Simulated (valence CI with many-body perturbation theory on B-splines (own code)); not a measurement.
## Bk26+: calculated level list

Level of theory: valence CI with perturbative core correlation (CI+MBPT): three valence electrons over a frozen Dirac-Fock core [Xe] 4f14, a basis of 9 s, 9 p, 10 d, 8 f, 5 g, 3 h, 1 i functions for each j, with the one-electron correlation potential Σ1, the two-electron term Σ2, the three-electron term Σ3, Breit, model QED; selected CI, second order for the rest (own B-spline code, finite nucleus).

No measured spectrum was set against this ion. As an estimate, large intervals hold to a few tenths of a per cent, small ones and those within an open d or f shell to about a per cent. Only levels of the ground parity were solved; by the run's estimate the other parity begins above the list, which can be wrong where configurations are misplaced.

Levels 1 to 19 of 19, with energies above the lowest level, (5d3/2^3) J=3/2. "Leading %" is the weight of the configuration and term that name the level; weights of strongly mixed levels are sums over their largest components and can fall short. In the jj column 3d3/2^4 stands for four electrons in 3d with j = 3/2. Lifetimes count E1, E2, E3, M1 and M2 decay at the calculated energies, and are blank where another channel may lead or the interval is too uncertain; long ones can be off by a factor of two.

```
No.  Configuration  Term     J  E (cm⁻¹)  Leading %  Lifetime      g             Leading jj
  1            5d3    4F   3/2         0         46            0.718         5d3/2^3 (98 %)
  2            5d3    4F   5/2    108240         82   32.7 μs  1.058   5d3/2^2 5d5/2 (99 %)
  3            5d3    4P   3/2    119470         39   41.2 μs  1.187   5d3/2^2 5d5/2 (98 %)
  4            5d3    2G   7/2    128670         49   6.63 ms  1.048   5d3/2^2 5d5/2 (97 %)
  5            5d3    2H   9/2    129640         46            1.043   5d3/2^2 5d5/2 (99 %)
  6            5d3    4P   1/2    129940         58    108 μs  1.833  5d3/2^2 5d5/2 (100 %)
  7            5d3    2D   5/2    173160         42    268 μs  1.258   5d3/2^2 5d5/2 (95 %)
  8            5d3    4F   7/2    234710         65   17.6 μs  1.122   5d3/2 5d5/2^2 (98 %)
  9            5d3    4F   9/2    244320         51   30.3 μs  1.139   5d3/2 5d5/2^2 (98 %)
 10            5d3    4P   3/2    252330         41   14.8 μs  1.122   5d3/2 5d5/2^2 (99 %)
 11            5d3    2P   1/2    257900         58   22.7 μs  1.499  5d3/2 5d5/2^2 (100 %)
 12            5d3    4P   5/2    260470         40   28.4 μs  1.293   5d3/2 5d5/2^2 (95 %)
 13            5d3    2H  11/2    263240        100   73.7 μs  1.089  5d3/2 5d5/2^2 (100 %)
 14            5d3    2D   5/2    277300         46   46.5 μs  1.097   5d3/2 5d5/2^2 (98 %)
 15            5d3    2F   7/2    279120         79   57.1 μs  1.093   5d3/2 5d5/2^2 (98 %)
 16            5d3    2D   3/2    316180         78   27.1 μs  0.895   5d3/2 5d5/2^2 (95 %)
 17            5d3    2G   9/2    370140         50   14.6 μs  1.165         5d5/2^3 (98 %)
 18            5d3    2D   3/2    395040         44   13.9 μs  1.132         5d5/2^3 (96 %)
 19            5d3    2D   5/2    415560         60   11.1 μs  1.170         5d5/2^3 (96 %)
```

The ionisation energy to 5d2 3F_2 of the next ion comes out as 734.41 eV (NIST: 733 ± 4 eV (theoretical)). All 19 levels together are meant to be complete up to 432180 cm⁻¹.

Timing: the run behind this took 82 s of wall time on one thread of Arm Neoverse V1. The host was shared with other jobs.
